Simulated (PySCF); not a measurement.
Intended: CH, charge +1, singlet, at a GFN2-xTB geometry (a state made from the parent by changing its charge), PySCF with CASSCF(2,4)/cc-pVDZ.

PySCF was given this input:
```python
from pyscf import gto, scf, mcscf
import numpy

mol = gto.Mole()
mol.atom = '''
    C    -0.00000000   -0.00000000   -0.17147693
    H     0.00000000    0.00000000    1.02886157
'''
mol.basis = 'cc-pvdz'
mol.charge = 1
mol.verbose = 4
mol.build()

mf = scf.RHF(mol)
mf.kernel()
mc = mcscf.CASSCF(mf, 4, 2)
mc.fix_spin_(ss=0.0)
mc.max_cycle_macro = 1
mc.kernel()
occ = numpy.linalg.eigvalsh(mc.fcisolver.make_rdm1(mc.ci, mc.ncas, mc.nelecas))[::-1]
ss = mc.fcisolver.spin_square(mc.ci, mc.ncas, mc.nelecas)[0]
print('natural occupations', occ.round(4), ' <S^2>', round(ss, 4))
```

Output, abridged:

```
******** <class 'pyscf.mcscf.mc1step.CASSCF'> ********
CAS (1e+1e, 4o), ncore = 2, nvir = 13
max_cycle_macro = 1
max_cycle_micro = 4
conv_tol = 1e-07
conv_tol_grad = None
orbital rotation max_stepsize = 0.02
orbital rotation threshold for CI restart = 0.01
augmented hessian ah_max_cycle = 30
augmented hessian ah_conv_tol = 1e-12
augmented hessian ah_linear dependence = 1e-14
augmented hessian ah_level shift = 1e-08
augmented hessian ah_start_tol = 2.5
augmented hessian ah_start_cycle = 3
augmented hessian ah_grad_trust_region = 3
kf_trust_region = 3
kf_interval = 4
ci_response_space = 4
ci_grad_trust_region = 3
with_dep4 0
natorb = False
canonicalization = True
sorting_mo_energy = False
ao2mo_level = 2
internal_rotation = False
******** <class 'pyscf.fci.addons.SpinPenaltyFCISolver'> ********
max. cycles = 50
conv_tol = 1e-08
davidson only = True
linear dependence = 1e-12
level shift = 0.001
max iter space = 12
nroots = 1
pspace_size = 400
spin = None
CASCI E = -37.9083657097958  S^2 = 0.0000000
Set conv_tol_grad to 0.000316228
macro iter   1 ( 21 JK    4 micro), CASSCF E = -37.9208733593477  dE = -1.25076496e-02  S^2 = 0.0000000
               |grad[o]|=0.0244  |grad[c]|=0.0385  |ddm|=0.0497  |maxRot[o]|=0.159
1-step CASSCF not converged,   1 macro ( 21 JK   4 micro) steps
CASSCF canonicalization
Density matrix diagonal elements [1.88279043e+00 5.80092696e-02 5.80092696e-02 1.19103382e-03]
CASSCF energy = -37.9208733593477
CASCI E = -37.9208733593477  E(CI) = -2.39439974926633  S^2 = 0.0000000
natural occupations [1.8829e+00 5.8000e-02 5.8000e-02 1.1000e-03]  <S^2> 0.0
```

Task: What went wrong, and how is it mended?

Result: max_cycle_macro is too small. The run doesn't converge: `1-step CASSCF not converged,   1 macro ( 21 JK   4 micro) steps`. Mend: leave the default.
```diff
 mc.fix_spin_(ss=0.0)
-mc.max_cycle_macro = 1
 mc.kernel()
```
The mended run converges to -37.94876 Eh.
